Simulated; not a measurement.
U+, 91 electrons, occupied as [Rn] 5f3 7s2 (the NIST ground configuration).

Calculated with a radial shooting solver on a logarithmic mesh with Libxc functionals: scalar-relativistic Kohn-Sham, Slater X-alpha with alpha = 0.667, spin-polarised, spherical densities, finite nucleus; open shells are filled with parallel spins first (spin-orbit coupling, left out, can overturn this in heavy ions); Fermi nuclear charge, rms radius 5.8571 fm.

Energy parts (eV):
part                   energy
total              -760227.94
kinetic             892740.89
electron-nucleus  -1923263.86
Hartree             282488.53
exchange            -12193.49

Orbitals (lengths in bohr, moments of r in powers of bohr; r(max) is where P^2 peaks; r(90%) holds 90 % of the orbital's charge):
| orbital | occ. | eigenvalue (eV) | r(90%) | r(max) |
|---|---|---|---|---|
| 1s up | 1 | -115838.8 | 0.0253 | 0.008138 |
| 1s down | 1 | -115838.8 | 0.0253 | 0.008138 |
| 2s up | 1 | -21667.54 | 0.0896 | 0.04835 |
| 2s down | 1 | -21667.53 | 0.0896 | 0.04835 |
| 2p up | 3 | -18024.46 | 0.0874 | 0.04128 |
| 2p down | 3 | -18024.46 | 0.0874 | 0.04128 |
| 3s up | 1 | -5474.893 | 0.217 | 0.1368 |
| 3s down | 1 | -5474.637 | 0.217 | 0.1368 |
| 3p up | 3 | -4462.983 | 0.228 | 0.1395 |
| 3p down | 3 | -4462.720 | 0.228 | 0.1395 |
| 3d up | 5 | -3579.994 | 0.214 | 0.1140 |
| 3d down | 5 | -3579.784 | 0.214 | 0.1140 |
| 4s up | 1 | -1398.284 | 0.458 | 0.3046 |
| 4s down | 1 | -1398.088 | 0.458 | 0.3047 |
| 4p up | 3 | -1067.452 | 0.498 | 0.3255 |
| 4p down | 3 | -1067.271 | 0.498 | 0.3256 |
| 4d up | 5 | -733.2068 | 0.530 | 0.3286 |
| 4d down | 5 | -733.0086 | 0.530 | 0.3286 |
| 4f up | 7 | -378.6808 | 0.550 | 0.2852 |
| 4f down | 7 | -378.3997 | 0.550 | 0.2852 |
| 5s up | 1 | -315.9701 | 0.942 | 0.6332 |
| 5s down | 1 | -314.9820 | 0.941 | 0.6327 |
| 5p up | 3 | -213.4901 | 1.07 | 0.7039 |
| 5p down | 3 | -212.1971 | 1.07 | 0.7031 |
| 5d up | 5 | -105.5504 | 1.29 | 0.7977 |
| 5d down | 5 | -103.9123 | 1.29 | 0.7960 |
| 5f up | 3 | -10.1998 | 2.37 | 1.066 |
| 5f down | 0 | -8.4407 | 2.47 | 1.064 |
| 6s up | 1 | -54.8620 | 2.08 | 1.348 |
| 6s down | 1 | -52.9745 | 2.09 | 1.349 |
| 6p up | 3 | -30.0660 | 2.60 | 1.608 |
| 6p down | 3 | -28.5221 | 2.63 | 1.615 |
| 7s up | 1 | -9.3399 | 5.30 | 3.278 |
| 7s down | 1 | -8.9672 | 5.43 | 3.347 |

The highest occupied level is 7s down at -8.967 eV. Spin moment in Bohr magnetons: 3. For comparison, the ionisation energy in NIST's Atomic Spectra Database is 11.6 eV (measured). In exact Kohn-Sham theory the highest level is minus the ionisation energy, but local and semilocal functionals leave it too shallow, through self-interaction and a potential that decays too fast; potentials with the right tail come closer. Summed over all electrons, <r^2> = 84.81 bohr^2, which gives a Langevin (diamagnetic) susceptibility term of -67.2 x 10^-6 cm^3/mol. The spin density at the nucleus is 0.70 e/bohr^3 (1s 0.06, 2s -0.96, 3s -4.81, 4s 3.62, 5s -26.31, 6s 15.92, 7s 13.17). The electron density at the nucleus is 6.736e+06 e/bohr^3 (large components only). The density falls to 0.001 e/bohr^3 at r = 5.00 bohr.

The run behind this took 0.43 s (wall time) on one thread (processor not recorded).
